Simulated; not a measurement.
A series at Si: from `C#C[Si](F)(F)F`, ligands are replaced one by one, each step taking up H₂ and setting free H–F; n counts the steps. PBE0-D4/def2-TZVP geometries.

CBS adds triple-zeta CCSD(T) − MP2 to the MP2 limit, frozen cores; atoms without spin–orbit coupling. 

```
n          molecule  atomization energy, CCSD(T)/CBS (kJ/mol)
0  `C#C[Si](F)(F)F`                                    3391.4
1    `C#C[SiH](F)F`                                    3122.1
2      `C#C[SiH2]F`                                    2854.1
3       `C#C[SiH3]`                                         ?
```

**Question.** By hand: fit a straight line y = ȳ + b (n − n̄) to the 3 given rows and predict n = 3.

**Answer.** n̄ = 1.000, ȳ = 3122.53; Σ(n − n̄)(y − ȳ) = -537.30, Σ(n − n̄)² = 2.000, so b = -268.65 kJ/mol a step. Prediction: 3122.53 + (-268.65) × (2.000) = 2585.2 kJ/mol.

**Question.** By hand: compare with the computed value, 2606.9 kJ/mol, and give the steps along the whole series.

**Answer.** The line misses by 21.7 kJ/mol (computed minus predicted). Steps: -269.3, -268.0, -247.2 kJ/mol.

The steps differ by up to 22.1 kJ/mol, small against a whole step but well beyond the method's doubt, so the ligands' effects don't simply add. The miss is 2.8 % of the series' range. The energies themselves are unsure by some kJ/mol a bond, though much of that is common to the series.

Wall times of runs on species here (7 atoms): PBE0-D4/def2-TZVP relaxation (4 runs), 4.9 to 26 s each; PBE0-D4/def2-TZVP vibrational analysis (4 runs), 29 s to 4.4 min each. They ran on 2 to 4 threads of Arm Neoverse V1 (where recorded). Some hosts were shared, and the program was a development build.
